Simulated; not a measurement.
Results of a calculation; reference values are marked as such.
Species: Pa II. Configuration: [Rn] 5f1 7s2 7p1 (not the ground configuration).

Code: a radial shooting solver on a logarithmic mesh with Libxc functionals. Model: scalar-relativistic Kohn-Sham, LDA (Slater exchange, Perdew-Wang correlation), spin-polarised, spherical densities, finite nucleus; open shells are filled with parallel spins first (spin-orbit coupling, left out, can overturn this in heavy ions); Fermi nuclear charge, rms radius 5.6995 fm.

Energy parts (eV):
part                       energy
total                  -739512.32
kinetic                 864487.71
electron-nucleus      -1866529.49
Hartree                 274730.98
exchange-correlation    -12201.51

Orbitals (lengths in bohr, moments of r in powers of bohr; r(max) is where P^2 peaks):
| orbital | occ. | eigenvalue (eV) | <1/r> | r(max) |
|---|---|---|---|---|
| 1s up | 1 | -112819.4 | 120.1 | 0.008298 |
| 1s down | 1 | -112819.4 | 120.1 | 0.008298 |
| 2s up | 1 | -21022.44 | 28.31 | 0.04917 |
| 2s down | 1 | -21022.43 | 28.31 | 0.04917 |
| 2p up | 3 | -17552.51 | 23.81 | 0.04185 |
| 2p down | 3 | -17552.50 | 23.81 | 0.04185 |
| 3s up | 1 | -5298.714 | 10.45 | 0.1391 |
| 3s down | 1 | -5298.626 | 10.45 | 0.1391 |
| 3p up | 3 | -4332.207 | 9.178 | 0.1415 |
| 3p down | 3 | -4332.116 | 9.178 | 0.1415 |
| 3d up | 5 | -3474.938 | 8.529 | 0.1155 |
| 3d down | 5 | -3474.865 | 8.529 | 0.1155 |
| 4s up | 1 | -1350.300 | 4.558 | 0.3098 |
| 4s down | 1 | -1350.230 | 4.558 | 0.3098 |
| 4p up | 3 | -1034.159 | 4.021 | 0.3306 |
| 4p down | 3 | -1034.094 | 4.021 | 0.3306 |
| 4d up | 5 | -710.0165 | 3.633 | 0.3338 |
| 4d down | 5 | -709.9457 | 3.633 | 0.3338 |
| 4f up | 7 | -364.4515 | 3.287 | 0.2904 |
| 4f down | 7 | -364.3537 | 3.287 | 0.2904 |
| 5s up | 1 | -309.4813 | 2.049 | 0.6459 |
| 5s down | 1 | -309.1614 | 2.050 | 0.6458 |
| 5p up | 3 | -212.0169 | 1.770 | 0.7175 |
| 5p down | 3 | -211.6037 | 1.771 | 0.7172 |
| 5d up | 5 | -108.0695 | 1.463 | 0.8147 |
| 5d down | 5 | -107.5475 | 1.464 | 0.8141 |
| 6s up | 1 | -59.1698 | 0.8884 | 1.371 |
| 6s down | 1 | -58.5751 | 0.8870 | 1.372 |
| 6p up | 3 | -34.7954 | 0.7203 | 1.622 |
| 6p down | 3 | -34.2996 | 0.7183 | 1.624 |
| 5f up | 1 | -15.8328 | 0.9229 | 1.090 |
| 5f down | 0 | -15.2549 | 0.9213 | 1.089 |
| 7s up | 1 | -12.0564 | 0.3587 | 3.189 |
| 7s down | 1 | -11.5924 | 0.3601 | 3.179 |
| 7p up | 1 | -7.2871 | 0.2773 | 4.080 |
| 7p down | 0 | -6.8104 | 0.2750 | 4.088 |

The highest occupied level is 7p up at -7.287 eV. The configuration is held as typed, so some empty levels lie below it. The electron density at the nucleus is 6.27e+06 e/bohr^3 (large components only). Spin moment in Bohr magnetons: 2. The spin density at the nucleus is -6.519 e/bohr^3 (1s -0.168, 2s -0.266, 3s -1.462, 4s 1.174, 5s -7.728, 6s 5.014, 7s -3.083). The density falls to 0.001 e/bohr^3 at r = 5.38 bohr. Summed over all electrons, <r^2> = 98.77 bohr^2, which gives a Langevin (diamagnetic) susceptibility term of -78.2 x 10^-6 cm^3/mol.

Time and hardware: the calculation behind this needed 0.35 s of wall time on one thread (processor not recorded).
